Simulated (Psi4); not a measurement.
Vertical ionisation from total energies

System: disulfane (H₂S₂), singlet, geometry from GFN2-xTB. Level: MP2/3-21G (Psi4). Sums are taken with unrounded values, so a last digit can differ.

Total energies at one geometry, open shells unrestricted:

| state | E (Eh) |
|---|---|
| charge +0, multiplicity 1 | -792.36412 |
| charge +1, multiplicity 2 | -792.00588 |
| charge +0, multiplicity 3 | -792.19362 |

Question: Work out the vertical ionisation energy, the singlet-triplet gap.

Answer: IP = E(+1) - E(0) = 0.35823 Eh × 27.2114 eV/Eh = 9.75 eV. The triplet lies 0.17050 Eh = 4.64 eV above the singlet. All are values of this method in this basis, for the states on which the SCF converged; none is measured.
